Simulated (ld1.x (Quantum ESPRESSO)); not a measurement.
**An odd input for ld1.x (Quantum ESPRESSO) 7.5 (uranium (U))**

Command:

```bash
ld1.x < U.in > U.out
```

Input:

```
&input
   title='U', zed=92., rel=0, dft='PBESOL', iswitch=3,
   config='[Rn] 5f2.5 6d1.5 7s2 7p0',
   nld=4, rlderiv=4.30, eminld=-5.0, emaxld=5.0, deld=0.02
 /
 &inputp
   pseudotype=3, tm=.true., lloc=-2, rcloc=2.95,
   nlcc=.true., new_core_ps=.true.,
   which_augfun='PSQ', rmatch_augfun=1.60,
   file_pseudopw='U.UPF', file_wfcaegen='ae.wfc', file_wfcncgen='nc.wfc', file_beta='beta', file_chi='chi', file_wfcusgen='us.wfc'
 /
8
6S  1  0   2.00   0.00  2.10  2.40  0.0
7S  3  0   2.00   0.00  2.10  2.40  0.0
6P  2  1   6.00   0.00  2.40  2.60  0.0
7P  3  1   0.00   0.00  2.40  2.60  0.0
6D  3  2   1.50   0.00  3.55  3.95  0.0
6D  3  2   0.00   0.10  3.55  3.95  0.0
5F  4  3   2.50   0.00  1.55  1.70  0.0
5F  4  3   0.00  -0.25  1.55  1.70  0.0
 &test
   configts(1)='5f2.5 6s2 6p6 6d1.5 7s2 7p0'
 /
```

This is an input that runs to its end, with one change: pseudo principal number of 7S raised by one.

**Question.** How does the run end?

**Answer.** The program runs through. The occupied levels of the test differ from the all-electron ones by at most 0.00000 Ry (unchanged input: 0.00000 Ry).

```

     Etot =  -51326.156282 Ry,  -25663.078141 Ha, -698327.931552 eV
     Etotps =  -180.159295 Ry,     -90.079648 Ha,   -2451.192082 eV

     Ekin =      36.354242 Ry,      18.177121 Ha,     494.624661 eV
     Encl =    -179.372542 Ry,     -89.686271 Ha,   -2440.487761 eV
     Ehrt =      84.643778 Ry,      42.321889 Ha,    1151.637273 eV
     Ecxc =     -97.167275 Ry,     -48.583638 Ha,   -1322.028126 eV
     (Ecc =     -79.108888 Ry,     -39.554444 Ha,   -1076.331253 eV)
     Epseu=     -24.617498 Ry,     -12.308749 Ha,    -334.938129 eV

     ---------------------- End of pseudopotential test ----------------------
```

Cost: of two timed runs behind this, the shorter needed 1.3 s of wall time and the longer 5.6 s, on one thread (processor not recorded).
